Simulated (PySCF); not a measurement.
Finite-field polarisability of Al⁺ (aluminium, charge +1)

[Ne] 3s2, closed-shell 1S. All numbers are calculated (PySCF 2.14, scalar relativity by spin-free X2C-1e, in aug-cc-pVTZ-DK). Frozen: [Ne]. Energy changes in a uniform field (μhartree):

| axis | F (au) | HF | MP2 | CCSD | CCSD(T) |
| --- | --- | --- | --- | --- | --- |
| x | 0.0028 | -102.032 | -98.474 | -96.885 | -96.885 |
| x | 0.0056 | -408.226 | -393.993 | -387.638 | -387.638 |

Task: Derive α along x at CCSD(T) from the two fields.

Result: With ΔE = −αF²/2 − γF⁴/24, α = −(16 ΔE(F) − ΔE(2F))/(6F²) = 24.71 bohr³.

Task: And the mean polarisability at each level?

Result: HF 26.03, MP2 25.12, CCSD 24.71, CCSD(T) 24.71 bohr³.
